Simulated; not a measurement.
The numbers below are computed, except where a source is named.
The fermium ion Fm72+, 28 electrons, occupied as [Ar] 3d10. Level of theory: Dirac Kohn-Sham, exchange-only PBE, spin-unpolarised, spherical densities, finite nucleus; Fermi nuclear charge, rms radius 5.89 fm (estimated from 0.836 A^(1/3) + 0.57 fm) (a radial shooting solver on a logarithmic mesh with Libxc functionals).

Normalised radial functions P(r) = r R(r) (large component), r in bohr:

| r | 3s1/2 | 3p3/2 |
|---|---|---|
| 0.001063 | 0.7604 | 0.0183 |
| 0.001319 | 0.8528 | 0.0270 |
| 0.001637 | 0.9475 | 0.0397 |
| 0.002031 | 1.0403 | 0.0581 |
| 0.002521 | 1.1249 | 0.0847 |
| 0.003129 | 1.1923 | 0.1228 |
| 0.003883 | 1.2301 | 0.1766 |
| 0.004819 | 1.2226 | 0.2516 |
| 0.005981 | 1.1507 | 0.3541 |
| 0.007423 | 0.9935 | 0.4910 |
| 0.009213 | 0.7316 | 0.6682 |
| 0.01143 | 0.3530 | 0.8876 |
| 0.01419 | -0.1369 | 1.1432 |
| 0.01761 | -0.7035 | 1.4146 |
| 0.02186 | -1.2700 | 1.6592 |
| 0.02713 | -1.7114 | 1.8072 |
| 0.03367 | -1.8657 | 1.7634 |
| 0.04179 | -1.5753 | 1.4259 |
| 0.05186 | -0.7636 | 0.7284 |
| 0.06437 | 0.4754 | -0.2987 |
| 0.07989 | 1.8314 | -1.4748 |
| 0.09915 | 2.8494 | -2.4778 |
| 0.1231 | 3.1463 | -2.9606 |
| 0.1527 | 2.6620 | -2.7521 |
| 0.1895 | 1.7280 | -2.0029 |
| 0.2352 | 0.8359 | -1.1127 |
| 0.292 | 0.2865 | -0.4507 |
| 0.3624 | 0.0647 | -0.1246 |
| 0.4497 | 0.0088 | -0.0216 |

3s1/2: eigenvalue -11771.6 eV, 2 radial nodes at r = 0.0134, 0.0596 bohr, <r> = 0.127 bohr, 90 % of the charge inside 0.187 bohr. 3p3/2: eigenvalue -9947.3 eV, 1 radial node at r = 0.0608 bohr, <r> = 0.137 bohr, 90 % of the charge inside 0.204 bohr.

Cost: the calculation behind this needed 0.07 s of wall time on one thread (processor not recorded).
